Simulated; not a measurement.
Results of a calculation; reference values are marked as such.
Species: Ga2+. Configuration: [Ne] 3s2 3p5 3d10 4s1 5s1 (not the ground configuration). Code: a radial shooting solver on a logarithmic mesh with Libxc functionals. Model: Dirac Kohn-Sham, PW91, spin-unpolarised, spherical densities, finite nucleus; open shells are shared between the two j in proportion to 2j + 1; Fermi nuclear charge, rms radius 3.9973 fm.

Spin-orbit splittings of the eigenvalues, e(l+1/2) - e(l-1/2), with zeta = 2 splitting/(2l+1) and mean radii in bohr:

shell	occ.	splitting (eV)	zeta (eV)	<r> j=l-1/2	<r> j=l+1/2
2p	6	27.73	18.48	0.1882	0.1917
3p	5	3.714	2.476	0.6636	0.6738
3d	10	0.5052	0.2021	0.7485	0.7529

Time and hardware: the calculation behind this needed 0.1 s of wall time on one thread (processor not recorded).
